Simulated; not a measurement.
All-electron atom: Am3+ in [Hg] 5f6 6p5 6d1 (not the ground configuration). All-electron calculation, scalar-relativistic Kohn-Sham, r2SCAN, spin-unpolarised, spherical densities, finite nucleus; meta-GGA in the generalised Kohn-Sham scheme; Fermi nuclear charge, rms radius 5.9048 fm. Program: a radial shooting solver on a logarithmic mesh with Libxc functionals.

Normalised radial functions P(r) = r R(r), r in bohr:

| r | 5p |
|---|---|
| 0.0005276 | 0.0022 |
| 0.0007265 | 0.0037 |
| 0.001001 | 0.0062 |
| 0.001378 | 0.0103 |
| 0.001882 | 0.0168 |
| 0.002592 | 0.0277 |
| 0.00357 | 0.0452 |
| 0.004916 | 0.0730 |
| 0.00677 | 0.1154 |
| 0.009324 | 0.1767 |
| 0.01274 | 0.2553 |
| 0.01754 | 0.3458 |
| 0.02416 | 0.4151 |
| 0.03327 | 0.4019 |
| 0.04581 | 0.2296 |
| 0.06309 | -0.1229 |
| 0.08619 | -0.4913 |
| 0.1187 | -0.5389 |
| 0.1635 | 0.0005 |
| 0.2251 | 0.7194 |
| 0.31 | 0.6619 |
| 0.4269 | -0.3990 |
| 0.5879 | -1.3535 |
| 0.8032 | -1.2638 |
| 1.106 | -0.5869 |
| 1.523 | -0.1395 |
| 2.098 | -0.0155 |
| 2.889 | -0.0006 |
| 3.978 | 0.0000 |
| 5.435 | 0.0000 |
| 7.484 | 0.0000 |
| 10.31 | 0.0000 |

5p: eigenvalue -268.18 eV, 3 radial nodes at r = 0.0572, 0.163, 0.385 bohr, <r> = 0.707 bohr, 90 % of the charge inside 1.00 bohr.

The run behind this took 0.19 s of wall time on one thread (processor not recorded).
